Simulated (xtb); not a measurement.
xtb input (GFN2-xTB):

```bash
xtb mol.xyz --gfn 2 --ohess tight --chrg -1 --uhf 1
```
mol.xyz:
```
3

In    -2.03278736    -0.03726756     0.01121113
O      0.00759495     0.00010614     0.03877282
In     1.96396577     0.06168574    -0.02625729
```

Output:

```
           -------------------------------------------------
          |                Calculation Setup                |
           -------------------------------------------------

           -------------------------------------------------
          |                 G F N 2 - x T B                 |
           -------------------------------------------------

        Reference                      10.1021/acs.jctc.8b01176
      * Hamiltonian:
        H0-scaling (s, p, d)           1.850000    2.230000    2.230000
        zeta-weighting                 0.500000
      * Dispersion:
        s8                             2.700000
        a1                             0.520000
        a2                             5.000000
        s9                             5.000000
      * Repulsion:
        kExp                           1.500000    1.000000
        rExp                           1.000000
      * Coulomb:
        alpha                          2.000000
        third order                    shell-resolved
        anisotropic                    true
        a3                             3.000000
        a5                             4.000000
        cn-shift                       1.200000
        cn-exp                         4.000000
        max-rad                        5.000000

          ...................................................
          :                      SETUP                      :
          :.................................................:
          :  # basis functions                  24          :
          :  # atomic orbitals                  22          :
          :  # shells                            8          :
          :  # electrons                        13          :
          :  max. iterations                   250          :
          :  Hamiltonian                  GFN2-xTB          :
          :  restarted?                      false          :
          :  GBSA solvation                  false          :
          :  PC potential                    false          :
          :  electronic temp.          300.0000000     K    :
          :  accuracy                    1.0000000          :
          :  -> integral cutoff          0.2500000E+02      :
          :  -> integral neglect         0.1000000E-07      :
          :  -> SCF convergence          0.1000000E-05 Eh   :
          :  -> wf. convergence          0.1000000E-03 e    :
          :  Broyden damping             0.4000000          :
          :  net charge                         -1          :
          :  unpaired electrons                  1          :
          ...................................................

 iter      E             dE          RMSdq      gap      omega  full diag
   1     -6.6696466 -0.666965E+01  0.855E+00    0.00       0.0  T
   2     -6.6739036 -0.425700E-02  0.287E+00    0.00       1.0  T
   3     -6.6723573  0.154630E-02  0.267E+00    0.00       1.0  T
   4     -6.6748122 -0.245493E-02  0.138E+00    0.00       1.0  T
   5     -6.6746643  0.147859E-03  0.104E+00    0.00       1.0  T
   6     -6.6748331 -0.168806E-03  0.296E-01    0.00       1.0  T
[...]
     2   8 O    2.204 --     3 In   1.102     1 In   1.102
     3  49 In   1.318 --     2 O    1.102     1 In   0.216
 ---------------------------------------------------------------------------

Topologies differ in total number of bonds
Writing topology from bond orders to xtbtopo.mol

molecular dipole:
                 x           y           z       tot (Debye)
 q only:        0.039      -0.015      -0.015
   full:        0.039      -0.015      -0.015       0.112
molecular quadrupole (traceless):
                xx          xy          yy          xz          yz          zz
 q only:       -5.238      -0.194       2.617       0.075       0.001       2.621
  q+dip:       -8.054      -0.298       4.024       0.115       0.002       4.030
   full:       -8.007      -0.297       4.000       0.114       0.002       4.007

           -------------------------------------------------
          |                Geometry Summary                 |
           -------------------------------------------------

      molecular mass/u    :      245.6355782
   center of mass at/Å    :       -0.0204112       0.0081866       0.0078670
  moments of inertia/u·Å² :        0.3949129E-06   0.9628282E+03   0.9628282E+03
rotational constants/cm⁻¹ :        0.4268696E+08   0.1750845E-01   0.1750845E-01

           -------------------------------------------------
          |               Frequency Printout                |
           -------------------------------------------------
 vibrational frequencies (cm⁻¹)
eigval :        0.00     0.00     0.00     0.00     0.00   131.40
eigval :      131.40   152.50   323.09
 reduced masses (amu)
   1:114.82   2:114.82   3:108.38   4:108.38   5:108.38   6: 22.44   7: 22.44   8:114.82
   9: 22.44
 IR intensities (km·mol⁻¹)
   1:  0.00   2:  0.00   3:  3.96   4:  3.97   5:  3.97   6: 22.53   7: 22.53   8:  0.00
   9:270.23
 Raman intensities (Ä⁴*amu⁻¹)
   1:  0.00   2:  0.00   3:  0.00   4:  0.00   5:  0.00   6:  0.00   7:  0.00   8:  0.00
   9:  0.00
 output can be read by thermo (or use thermo option).
 writing <g98.out> molden fake output.
 recommended (thermochemical) frequency scaling factor: 1.0
           -------------------------------------------------
          |             Thermodynamic Functions             |
           -------------------------------------------------

din symmetry found (for desy threshold:  0.10E+00) used in thermo

          ...................................................
          :                      SETUP                      :
          :.................................................:
          :  # frequencies                           4      :
          :  # imaginary freq.                       0      :
          :  linear?                              true      :
          :  only rotor calc.                    false      :
          :  symmetry                              din      :
          :  rotational number                       2      :
          :  scaling factor                  1.0000000      :
          :  rotor cutoff                   50.0000000 cm⁻¹ :
          :  imag. cutoff                  -20.0000000 cm⁻¹ :
          :.................................................:

    mode    ω/cm⁻¹     T·S(HO)/kcal·mol⁻¹    T·S(FR)/kcal·mol⁻¹   T·S(vib)
   ------------------------------------------------------------------------
       1    131.40    -0.87224 ( 97.95%)    -0.77027 (  2.05%)    -0.87015
       2    131.40    -0.87224 ( 97.95%)    -0.77027 (  2.05%)    -0.87015
       3    152.50    -0.78734 ( 98.86%)    -0.72614 (  1.14%)    -0.78664
   ------------------------------------------------------------------------

   temp. (K)  partition function   enthalpy   heat capacity  entropy
                                   cal/mol     cal/K/mol   cal/K/mol   J/K/mol
 298.15  VIB   11.0                 1495.769      7.324      9.770
         ROT  0.592E+04              592.502      1.987     19.248
Note: The following floating-point exceptions are signalling: IEEE_DENORMAL
normal termination of xtb
         INT  0.652E+05             2088.271      9.312     29.018
         TR   0.372E+28             1481.254      4.968     42.378
         TOT                        3569.5245    14.2798    71.3959   298.7204

       T/K    H(0)-H(T)+PV         H(T)/Eh          T*S/Eh         G(T)/Eh
   ------------------------------------------------------------------------
    298.15    0.568840E-02    0.737057E-02    0.339225E-01   -0.265519E-01
   ------------------------------------------------------------------------

         :::::::::::::::::::::::::::::::::::::::::::::::::::::
         ::                  THERMODYNAMIC                  ::
         :::::::::::::::::::::::::::::::::::::::::::::::::::::
         :: total free energy          -6.698903641303 Eh   ::
         ::.................................................::
         :: total energy               -6.672351727003 Eh   ::
         :: zero point energy           0.001682172279 Eh   ::
         :: G(RRHO) w/o ZPVE           -0.028234086579 Eh   ::
         :: G(RRHO) contrib.           -0.026551914300 Eh   ::
         :::::::::::::::::::::::::::::::::::::::::::::::::::::

optimized geometry written to: xtbopt.xyz

           -------------------------------------------------
          | TOTAL ENERGY               -6.672351727003 Eh   |
          | TOTAL ENTHALPY             -6.664981155314 Eh   |
          | TOTAL FREE ENERGY          -6.698903641303 Eh   |
          | GRADIENT NORM               0.000005969976 Eh/α |
          | HOMO-LUMO GAP               0.000000010966 eV   |
           -------------------------------------------------

------------------------------------------------------------------------
------------------------------------------------------------------------
 total:
 SCF:
 ANC optimizer:
 analytical hessian:
```
